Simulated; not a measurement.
Values are calculated unless marked as measured or tabulated.
Effect of the nuclear size on neutral protactinium, [Rn] 5f2 6d1 7s2. Code: a radial shooting solver on a logarithmic mesh with Libxc functionals. Model: Dirac Kohn-Sham, PBE, spin-unpolarised, spherical densities, finite nucleus; open shells fill j = l - 1/2 first; Fermi nuclear charge, rms radius 5.6995 fm. The rms radius is varied about that value; shifts are against it.

| rms radius (fm) | total energy shift (eV) | density at nucleus (e/bohr^3) | 1s1/2 shift (meV) | 2s1/2 shift (meV) | 6s1/2 shift (meV) | 6p1/2 shift (meV) | 7s1/2 shift (meV) | 5f5/2 shift (meV) | 7p1/2 (empty) shift (meV) |
|---|---|---|---|---|---|---|---|---|---|
| 4.9871 | -76.1 | 6.16e+06 | -29600 | -4930 | -13.8 | 0.901 | -0.999 | 2.47 | 0.479 |
| 5.2492 | -48.6 | 5.989e+06 | -18900 | -3150 | -8.81 | 0.575 | -0.639 | 1.58 | 0.306 |
| 5.6995 | 0 | 5.723e+06 | 0.000 | 0.000 | 0.000 | 0.000 | 0.000 | 0.000 | 0.000 |
| 6.0301 | 36.8 | 5.548e+06 | 14300 | 2380 | 6.67 | -0.434 | 0.484 | -1.19 | -0.232 |
| 6.657 | 109 | 5.252e+06 | 42400 | 7070 | 19.8 | -1.28 | 1.43 | -3.54 | -0.687 |

Slopes of the eigenvalues against <r^2> in GHz/fm^2, as finite differences over the two radii next to the reference (eigenvalue slopes, not the field-shift constants of lines): 1s1/2 911000, 2s1/2 152000, 6s1/2 425, 6p1/2 -27.7, 7s1/2 30.8, 5f5/2 -76.1, 7p1/2 (empty) -14.8.

Time and hardware: 5 timed runs behind this took 0.22 to 0.23 s of wall time each (median 0.22 s), on one thread (processor not recorded).
